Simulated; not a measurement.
All-electron atom: Bk in [Hg] 5f9 6p5 7s2 7p1 (not the ground configuration).

Calculated with a radial shooting solver on a logarithmic mesh with Libxc functionals: scalar-relativistic Kohn-Sham, LDA (Slater exchange, Perdew-Zunger correlation), spin-polarised, spherical densities, finite nucleus; open shells are filled with parallel spins first (spin-orbit coupling, left out, can overturn this in heavy ions); Fermi nuclear charge, rms radius 5.82 fm (estimated from 0.836 A^(1/3) + 0.57 fm).

Energy parts (hartree):
part                       energy
total                 -32031.8679
kinetic                38508.0032
electron-nucleus      -81859.2963
Hartree                11823.8217
exchange-correlation    -504.3966

Orbitals (lengths in bohr, moments of r in powers of bohr; r(max) is where P^2 peaks):
orbital  occ.  eigenvalue (hartree)       <r^4>    r(max)
1s up       1             -4849.739   1.474e-07  0.007367
1s down     1             -4849.737   1.474e-07  0.007367
2s up       1             -925.9127  0.00001964   0.04447
2s down     1             -925.9103  0.00001964   0.04447
2p up       3             -754.8873  0.00001888   0.03858
2p down     3             -754.8846  0.00001888   0.03858
3s up       1             -237.8465   0.0006908    0.1263
3s down     1             -237.8238   0.0006907    0.1263
3p up       3             -190.9491   0.0008578    0.1304
3p down     3             -190.9255   0.0008578    0.1304
3d up       5             -153.3730   0.0006669    0.1068
3d down     5             -153.3536   0.0006668    0.1068
4s up       1             -62.53139     0.01359    0.2804
4s down     1             -62.51382     0.01359    0.2804
4p up       3             -47.23682     0.01938    0.3023
4p down     3             -47.22028     0.01937    0.3023
4d up       5             -32.95197     0.02395    0.3048
4d down     5             -32.93385     0.02392    0.3048
4f up       7             -18.22258     0.02533    0.2616
4f down     7             -18.19811     0.02525    0.2617
5s up       1             -14.36714      0.2284    0.5742
5s down     1             -14.29516      0.2270    0.5736
5p up       3              -9.50522      0.3840    0.6409
5p down     3              -9.41664      0.3812    0.6401
5d up       5              -4.70262      0.7578    0.7183
5d down     5              -4.59896      0.7524    0.7167
6s up       1              -2.24540       5.427     1.209
6s down     1              -2.13484       5.595     1.210
6p up       3              -1.09460       14.03     1.457
6p down     2              -1.00568       15.15     1.467
5f up       7              -0.37370       6.840    0.8985
5f down     2              -0.26568       8.493    0.8963
7s up       1              -0.23550       310.8     3.058
7s down     1              -0.21032       343.3     3.120
7p up       1              -0.08076        1544     4.388
7p down     0              -0.06361        1949     4.521

The highest occupied level is 7p up at -2.198 eV. The electron density at the nucleus is 1.05e+07 e/bohr^3 (large components only).

Time and hardware: the calculation behind this needed 0.4 s on one thread (processor not recorded).
